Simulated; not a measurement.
Calculated with an electronic-structure code (gas phase, PBE0-D4/def2-TZVP geometries, no zero-point term in ΔE). CBS: MP2 limit from def2 TZ/QZ plus the TZ coupled-cluster correction, frozen cores. Functionals use def2-TZVPP. B3LYP here is the variant with VWN-RPA as its local correlation; programs differ in this. For Ge outer-core shells are correlated without core-valence functions, which leaves a few kJ/mol of doubt a bond. Scalar relativity is left out up to krypton. Each species was taken in one conformer, which may not be the lowest. Close contacts that the SMILES don't draw, and that count in the energies: Cl···B 2.14 Å in `S[SiH2]BCCl`.

`S[SiH2]BCCl` + `[F][GeH3]` → `[F][GeH2][SiH2]S` + `BCCl`  (formal exchange of groups at the Si–B bond)

`S[SiH2]BCCl`:

Z-matrix (Å, degrees):
```
Si
B 1 2.009
S 1 2.155 2 112.1
H 1 1.490 2 110.2 3 -114.2
H 1 1.489 2 113.1 3 125.2
Cl 2 2.137 1 108.7 3 -48.3
C 2 1.557 1 119.8 3 13.6
H 2 1.195 1 121.8 3 -172.2
H 3 1.344 1 94.6 2 60.0
H 7 1.086 2 121.2 1 163.1
H 7 1.087 2 120.4 1 8.8
```

`[F][GeH3]`:

Z-matrix (Å, degrees):
```
Ge
F 1 1.742
H 1 1.533 2 106.2
H 1 1.533 2 106.3 3 120.0
H 1 1.533 2 106.2 3 -120.0
```

`[F][GeH2][SiH2]S`:

Cartesian coordinates in Å:
```
F -1.344 -0.006 2.074
Ge -0.118 0.807 1.130
Si -0.218 -0.111 -1.074
S 0.331 -2.176 -1.087
H -0.458 2.307 1.217
H 1.215 0.519 1.848
H 0.651 0.705 -1.965
H -1.613 -0.074 -1.575
H 1.554 -1.970 -0.569
```

`BCCl`:

Cartesian coordinates in Å:
```
B 0.234 -0.149 0.895
C -0.089 0.168 -0.586
Cl -1.334 -0.838 -1.373
H 1.070 0.529 1.421
H -0.307 -1.018 1.505
H 0.826 0.092 -1.185
H -0.401 1.215 -0.677
```

| level | ΔE (kcal/mol) | difference from CCSD(T)/CBS |
| --- | --- | --- |
| PBE-D4 | -0.1 | 1.4 |
| r2SCAN-D4 | -1.1 | 0.4 |
| PBE0-D4 | -0.9 | 0.6 |
| B3LYP-D4 | -3.2 | -1.7 |
| ωB97X-V | -2.4 | -0.9 |
| ωB97M-V | -1.5 | 0.0 |
| B2PLYP | -3.1 | -1.6 |
| PBE | -1.2 | 0.3 |
| r2SCAN | -1.4 | 0.1 |
| PBE0 | -1.9 | -0.4 |
| B3LYP | -5.1 | -3.6 |
| HF/def2-TZVPP | -9.0 | -7.5 |
| MP2/def2-TZVPP | 0.2 | 1.7 |
| SCS-MP2/def2-TZVPP | -1.6 | -0.1 |
| CCSD/def2-TZVPP | -2.5 | -1.0 |
| CCSD(T)/def2-TZVPP | -0.9 | 0.6 |
| HF/def2-QZVPP | -9.1 | -7.6 |
| MP2/def2-QZVPP | -0.2 | 1.3 |
| SCS-MP2/def2-QZVPP | -2.0 | -0.5 |
| HF/CBS(def2) | -9.1 | -7.6 |
| MP2/CBS(def2) | -0.5 | 1.0 |
| CCSD/CBS(def2) | -3.2 | -1.7 |
| CCSD(T)/CBS | -1.5 | 0 |

Largest T1 diagnostic among the species: 0.012.

In def2-TZVPP, CCSD(T) changes the Hartree–Fock value by +8.1 kcal/mol (the triples alone add +1.7 kcal/mol) and MP2 changes it by +9.2 kcal/mol. The D4 term adds +1.9 kcal/mol with B3LYP and +1.0 kcal/mol with PBE0; it sums over pairs of atoms, weighted by their polarisabilities, and B3LYP, whose exchange is more repulsive, gets the larger term.

CCSD(T)/CBS has its own doubt, a few kJ/mol and more with outer-core shells, so smaller differences from it don't rank the levels.

Wall times of runs on species here (5 to 11 atoms): PBE-D4/def2-TZVPP single point (4 runs), 1.6 to 3.4 s each; B3LYP-D4/def2-TZVPP single point (4 runs), 2.2 to 7.5 s each; wB97X-V/def2-TZVPP single point (4 runs), 5.5 to 11 s each; wB97M-V/def2-TZVPP single point (4 runs), 7 to 16 s each; PBE0-D4/def2-TZVP relaxation (4 runs), 8.5 to 45 s each; CCSD(T)/def2-TZVPP single point (4 runs), 15 s to 3.3 min each. They ran on 2 to 4 threads of AMD EPYC 7R43 or Arm Neoverse V1 (where recorded). Some hosts were shared, so the times are rough. The program was a development build.
